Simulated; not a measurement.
Consider the ligand exchange at the Si–S bond: `C#CSS[SiH2]C` + `BO` → `BO[SiH2]C` + `C#CSS`.

Isolated molecules relaxed with PBE0-D4/def2-TZVP; ΔE leaves out vibrations. CCSD(T)/CBS adds triple-zeta CCSD(T) − MP2 to the extrapolated MP2 energy (def2 sets, frozen cores). This one scheme is used for every species. DFT in def2-TZVPP. B3LYP here is the variant with VWN-RPA as its local correlation; programs differ in this. One conformer a species, not always the lowest.

```csv
level,ΔE (kcal/mol),difference from CCSD(T)/CBS
PBE-D4,-2.6,3.3
B3LYP-D4,-6.4,-0.5
ωB97X-V,-6.6,-0.7
ωB97M-V,-6.4,-0.5
HF/def2-TZVPP,-12.2,-6.3
MP2/def2-TZVPP,-5.2,0.7
HF/def2-QZVPP,-12.6,-6.7
MP2/def2-QZVPP,-5.0,0.9
HF/CBS(def2),-12.7,-6.8
MP2/CBS(def2),-4.6,1.3
CCSD(T)/CBS,-5.9,0
```

Largest T1 diagnostic among the species: 0.014.

From PBE to PBE0 (25 % exact exchange), in def2-TZVPP and without D4, ΔE moves by −1.0 kcal/mol. In def2-TZVPP, CCSD(T) changes the Hartree–Fock value by +5.7 kcal/mol (the triples alone add +1.2 kcal/mol) and MP2 changes it by +7.0 kcal/mol.

CCSD(T)/CBS has its own doubt, a few kJ/mol and more with outer-core shells, so smaller differences from it don't rank the levels.

Wall-clock times of runs on species here: PBE0-D4/def2-TZVP vibrational analysis (3 runs), 13 s to 1.9 min each. They ran on 2 threads of AMD EPYC 9R45 or Arm Neoverse N1 (where recorded). Some shared hosts; development build.
